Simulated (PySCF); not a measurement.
Species: Si(vinyl)2(NMeEt)2, C10H22N2Si.
InChI=1S/C10H22N2Si/c1-7-11(5)13(9-3,10-4)12(6)8-2/h9-10H,3-4,7-8H2,1-2,5-6H3

The closed-shell ground state was solved at several levels (PySCF, density fitting, gas phase, non-relativistic). Isolated species at its PBE0-D3(BJ)/def2-SVP geometry (one conformer only).

```json
{"level": "wB97X-D/pcSseg-1", "basis functions": "338", "HOMO (eV)": "-7.78", "LUMO (eV)": "1.59", "gap (eV)": "9.37", "dipole (D)": "0.29"}
{"level": "CAM-B3LYP/def2-SVPD", "basis functions": "440", "HOMO (eV)": "-7.30", "LUMO (eV)": "0.84", "gap (eV)": "8.14", "dipole (D)": "0.17"}
```

Q: What might PBE0/pcSseg-1 (338 basis functions) give for the same quantities?

A: HOMO -5.94 eV, LUMO -0.24 eV, gap 5.70 eV, dipole 0.28 D.

Q: Over all these levels, which gives the widest orbital gap and which the narrowest?

A: wB97X-D/pcSseg-1 (range-separated hybrid) has the widest, 9.37 eV, and PBE0/pcSseg-1 (global hybrid, 25 % exact exchange) the narrowest, 5.70 eV. The two share the basis. From the narrowest to the widest the HOMO moves by -1.84 eV and the LUMO by +1.83 eV.

Q: How far do the dipole and the HOMO energy spread over the levels?

A: The dipole runs from 0.17 to 0.29 D (mean 0.25 D) and the HOMO from -7.78 to -5.94 eV.

Wall-clock times with 35 atoms in the input: wB97X-D/pcSseg-1 NMR shielding, 82 s; PBE0/pcSseg-1 NMR shielding, 84 s; TDDFT CAM-B3LYP/def2-SVPD, 3.1 min. They ran on 2 threads of Intel Xeon 6975P-C. Each time covers all that its run computed. The hosts were shared, so the times are rough.
